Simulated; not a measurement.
Values are calculated unless marked as measured or tabulated.
Orbital eigenvalues (eV) of the mendelevium ion Md2+, [Rn] 5f13, at several levels of relativity; Dirac values are averaged over j with weights 2j + 1. Spin-unpolarised spherical Kohn-Sham, PBE, point nucleus unless stated (finite: rms radius 5.8921 fm), a radial shooting solver on a logarithmic mesh with Libxc functionals. A level marked "c x" has the speed of light scaled by that factor and shares open shells by 2j + 1; other Dirac levels either fill j = l - 1/2 first or share by 2j + 1.

shell  non-rel.  scalar-rel.  scalar-rel., finite nucleus  Dirac, low j first  change of magnitude, last against first (%)
3p      -5286.0      -5840.1                      -5840.9             -5967.2                                       +12.89
3d      -4694.6      -4690.4                      -4691.0             -4669.9                                        -0.53
4s      -1484.3      -1993.9                      -1987.8             -1983.3                                       +33.61
4p      -1333.3      -1485.8                      -1486.1             -1520.6                                       +14.05
4d      -1050.2      -1047.6                      -1047.8             -1042.7                                        -0.71
4f      -654.01      -607.32                      -607.47             -603.51                                        -7.72
5s      -330.87      -470.17                      -468.46             -467.38                                       +41.26
5p      -268.89      -307.06                      -307.13             -316.55                                       +17.73
5d      -158.57      -156.41                      -156.46             -155.52                                        -1.92
6s      -52.760      -77.051                      -76.712             -76.555                                       +45.10
6p      -36.140      -40.202                      -40.211             -41.942                                       +16.05
5f      -27.891      -20.321                      -20.337             -20.018                                       -28.23

Run times: 4 timed runs behind this took 0.2 to 0.29 s of wall time each, on one thread (processor not recorded).
